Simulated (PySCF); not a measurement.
Intended: CH5GaO (SMILES [CH3][GaH][OH]), singlet, at a GFN2-xTB geometry (such geometries of metal compounds can be far from the true shape), BHANDHLYP/cc-pVDZ run with PySCF.

Input for PySCF:
```python
from pyscf import gto, scf, dft

mol = gto.M(
    atom='''
Ga   -0.29015306   -0.17784590   -0.10974113
H    -1.55389704   -0.97314859   -0.57907119
C     0.31064779    1.70772616   -0.51570135
H     1.29737702    1.66668288   -0.98065854
H     0.40623268    2.25324780    0.42492289
H    -0.37198391    2.24551895   -1.17291959
O     0.79128380   -1.01501636    0.92525487
H     1.02285904   -1.80530429    1.40187055
''',
    basis='cc-pvdz',
    verbose=4,
)

mf = dft.RKS(mol)
mf.xc = '50*HF + 0.5*B88, LYP'
mf.kernel()
```

It wrote (shortened):

```
PySCF version 2.14.0

[INPUT] verbose = 4
[INPUT] num. atoms = 8
[INPUT] num. electrons = 50
[INPUT] charge = 0
[INPUT] spin (= nelec alpha-beta = 2S) = 0
[INPUT] symmetry False subgroup None
[INPUT] Mole.unit = angstrom
[INPUT] Symbol           X                Y                Z      unit          X                Y                Z       unit  Magmom
[...]
nuclear repulsion = 190.989654834239
number of shells = 31
number of NR pGTOs = 164
number of NR cGTOs = 80
basis = cc-pvdz
ecp = {}

******** <class 'pyscf.dft.rks.RKS'> ********
method = RKS
initial guess = minao
damping factor = 0
level_shift factor = 0
DIIS = <class 'pyscf.scf.diis.CDIIS'>
diis_start_cycle = 1
diis_space = 8
diis_damp = 0
SCF conv_tol = 1e-09
SCF conv_tol_grad = None
SCF max_cycles = 50
direct_scf = True
direct_scf_tol = 1e-13
XC library pyscf.dft.libxc version 7.1.2
    S. Lehtola, C. Steigemann, M. J. T. Oliveira, and M. A. L. Marques,  SoftwareX 7, 1–5 (2018)
XC functionals = 50*HF + 0.5*B88, LYP
    A. D. Becke,  Phys. Rev. A 38, 3098 (1988)
    C. Lee, W. Yang, and R. G. Parr,  Phys. Rev. B 37, 785 (1988)
    B. Miehlich, A. Savin, H. Stoll, and H. Preuss,  Chem. Phys. Lett. 157, 200 (1989)
radial grids:
    Treutler-Ahlrichs [JCP 102, 346 (1995); DOI:10.1063/1.469408] (M4) radial grids

becke partition: Becke, JCP 88, 2547 (1988); DOI:10.1063/1.454033
pruning grids: <function nwchem_prune>
grids dens level: 3
symmetrized grids: False
atomic radii adjust function: <function treutler_atomic_radii_adjust>
small_rho_cutoff = 0
Set gradient conv threshold to 3.16228e-05
Initial guess from minao.
tot grids = 98144
init E= -6415.6131412485
[...]
cycle= 1 E= -6617.89611728293  delta_E= -202  |g|= 70.7  |ddm|= 4.79
[...]
cycle= 2 E= -6696.79736028239  delta_E= -78.9  |g|=   49  |ddm|= 3.69
[...]
cycle= 3 E= -6751.87120525742  delta_E= -55.1  |g|= 34.6  |ddm|= 5.14
[...]
cycle= 4 E= -6779.19490183961  delta_E= -27.3  |g|= 25.5  |ddm|= 4.44
[...]
cycle= 5 E= -6793.44247701982  delta_E= -14.2  |g|= 4.11  |ddm|= 6.19
[...]
cycle= 6 E= -6793.56828437856  delta_E= -0.126  |g|= 3.22  |ddm|= 0.761
[...]
cycle= 7 E= -6793.78000042563  delta_E= -0.212  |g|= 1.07  |ddm|= 0.643
[...]
cycle= 8 E= -6793.81296438537  delta_E= -0.033  |g|= 0.704  |ddm|= 0.239
[...]
cycle= 9 E= -6793.83260218998  delta_E= -0.0196  |g|= 0.338  |ddm|= 0.169
[...]
cycle= 10 E= -6793.83700205189  delta_E= -0.0044  |g|= 0.132  |ddm|= 0.122
[...]
cycle= 11 E= -6793.83737612928  delta_E= -0.000374  |g|= 0.0396  |ddm|= 0.0281
[...]
cycle= 12 E= -6793.83742111596  delta_E= -4.5e-05  |g|= 0.0189  |ddm|= 0.00859
[...]
cycle= 13 E= -6793.83743304553  delta_E= -1.19e-05  |g|= 0.0109  |ddm|= 0.00318
[...]
cycle= 14 E= -6793.83743744034  delta_E= -4.39e-06  |g|= 0.00871  |ddm|= 0.0014
[...]
cycle= 15 E= -6793.83744262582  delta_E= -5.19e-06  |g|= 0.00632  |ddm|= 0.00199
[...]
cycle= 16 E= -6793.83744700507  delta_E= -4.38e-06  |g|= 0.00312  |ddm|= 0.00275
[...]
cycle= 17 E= -6793.83744788414  delta_E= -8.79e-07  |g|= 0.00143  |ddm|= 0.0014
[...]
cycle= 18 E= -6793.83744799657  delta_E= -1.12e-07  |g|= 0.000505  |ddm|= 0.000529
[...]
cycle= 19 E= -6793.83744800247  delta_E= -5.91e-09  |g|= 0.000275  |ddm|= 0.000108
[...]
cycle= 20 E= -6793.83744800463  delta_E= -2.15e-09  |g|= 9.37e-05  |ddm|= 6.95e-05
[...]
cycle= 21 E= -6793.83744800478  delta_E= -1.56e-10  |g|= 4.25e-05  |ddm|= 1.44e-05
[...]
cycle= 22 E= -6793.83744800483  delta_E= -4.91e-11  |g|= 1.7e-05  |ddm|= 1.09e-05
[...]
Extra cycle  E= -6793.83744800483  delta_E= -1.82e-12  |g|= 1.22e-05  |ddm|= 1.2e-06
converged SCF energy = -6793.83744800483
```

**Question.** Diagnose this run.

**Answer.** Exact exchange was typed in per cent. The run ends without an error, but with the wrong result: -6793.83745 Eh against -2041.08110 Eh for the correct input (-4752.76 Eh). Signs: functional in use 50*HF + 0.5*B88, LYP in place of bhandhlyp. Mend: '0.5*HF + 0.5*B88, LYP'.
```diff
 mf = dft.RKS(mol)
-mf.xc = '50*HF + 0.5*B88, LYP'
+mf.xc = 'bhandhlyp'
 mf.kernel()
```
